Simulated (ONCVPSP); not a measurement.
What the settings do to the ONCV potential of uranium (U)

Base potential:

| Property | Result |
| --- | --- |
| Element | U (Z = 92) |
| Generator | ONCVPSP 4.0.1 |
| Type | optimised norm-conserving Vanderbilt (ONCV) |
| Functional | revPBE |
| Relativity | scalar-relativistic |
| Frozen core | [Xe] 4f14 5d10 |
| Valence charge | 14 |
| Reference configuration | 5f2 6s2 6p6 6d2 7s2 |
| Partial waves | 6s+7s: rc 2.15 bohr, ncon 4, nbas 8, qcut 5.8 1/bohr, 2 projectors; 6p: rc 1.95 bohr, ncon 3, nbas 7, qcut 5.1 1/bohr, 2 projectors, debl 3.3 Ha; 6d: rc 3.95 bohr, ncon 4, nbas 9, qcut 3.6 1/bohr, 1 projector; 5f: rc 1.85 bohr, ncon 3, nbas 8, qcut 10.2 1/bohr, local |
| Local potential | the f channel |
| Core correction | Teter function, fcfact 4.5, rcfact 1 |

All-electron outer shells of the reference configuration (revPBE, scalar-relativistic, ld1.x):

```json
{"shell": "5d", "level (eV)": "-103.23", "outermost node (bohr)": "0.43", "outermost maximum (bohr)": "0.79"}
{"shell": "6s", "level (eV)": "-50.59", "outermost node (bohr)": "0.78", "outermost maximum (bohr)": "1.34"}
{"shell": "6p", "level (eV)": "-25.27", "outermost node (bohr)": "0.88", "outermost maximum (bohr)": "1.59"}
{"shell": "5f", "level (eV)": "-6.31", "outermost node (bohr)": "0.44", "outermost maximum (bohr)": "1.04"}
{"shell": "7s", "level (eV)": "-4.54", "outermost node (bohr)": "1.73", "outermost maximum (bohr)": "3.37"}
{"shell": "6d", "level (eV)": "-3.06", "outermost node (bohr)": "1.07", "outermost maximum (bohr)": "2.29"}
```

Cutoffs, loose and tight: the cutoffs (Ha) at which the residual kinetic energy of the hardest occupied pseudo-wave falls to 1 and 0.1 mHa per electron. They do not see the model core or the augmentation charge, which bear on the density cutoff. Test errors are all-electron minus pseudo excitation energies from the reference, over the configurations 5f3 6s2 6p6 6d1 7s2; 5f3 6s2 6p6 6d1 7s1; 5f3 6s2 6p6 6d1 7s0; 5f3 6s2 6p6 6d1 7s0 7p1. A dash means not determined; rows that change the core or the reference have their own tests.

A true bound ghost makes a file unfit for plane-wave use even where its test errors are small: the radial tests pick states by their node count and pass the ghost by.

```csv
change,outcome,"cutoff, loose","cutoff, tight",bound ghosts,GHOST(+) flags above zero,largest test error (meV)
base,generated,36 Ha,41 Ha,s,"s, p, d",-101
"core correction Teter function, fcfact 4.5, rcfact 0.96",generated,36 Ha,41 Ha,s,"s, p, d",-98
"core correction Teter function, fcfact 4.5, rcfact 1.14",generated,36 Ha,41 Ha,s,"s, p, d",-110
"core correction Teter function, fcfact 4.5, rcfact 1.34",generated,36 Ha,41 Ha,s,"s, p, d",-120
"core correction Teter function, fcfact 4.5, rcfact 1.52",generated,36 Ha,41 Ha,s,"s, p, d",-125
"core correction Teter function, fcfact 4.5, rcfact 1.7",generated,36 Ha,41 Ha,s,"s, p, d",-152
```

(1) What comes out with this change to the base: core correction Teter function, fcfact 4.5, rcfact 2?

(2) What comes out with this change to the base: core correction Teter function, fcfact 4.5, rcfact 1.86?

## Answers

(1) outcome: generated; cutoff, loose: 36 Ha; cutoff, tight: 41 Ha; bound ghosts: s; GHOST(+) flags above zero: s, p, d; largest test error (meV): -370.

(2) outcome: generated; cutoff, loose: 36 Ha; cutoff, tight: 41 Ha; bound ghosts: s; GHOST(+) flags above zero: s, p, d; largest test error (meV): -239.

Reading the sweep of the rcfact (base included, trends over the rows without a ghost): Bound ghosts are found at 0.96, 1, 1.14, 1.34, 1.52, 1.7, 1.86, 2. Every judged row has one, so this setting neither creates nor removes them.

Cost: 8 timed runs behind this took 5.1 to 5.3 s of wall time each (median 5.2 s), on one thread (processor not recorded).
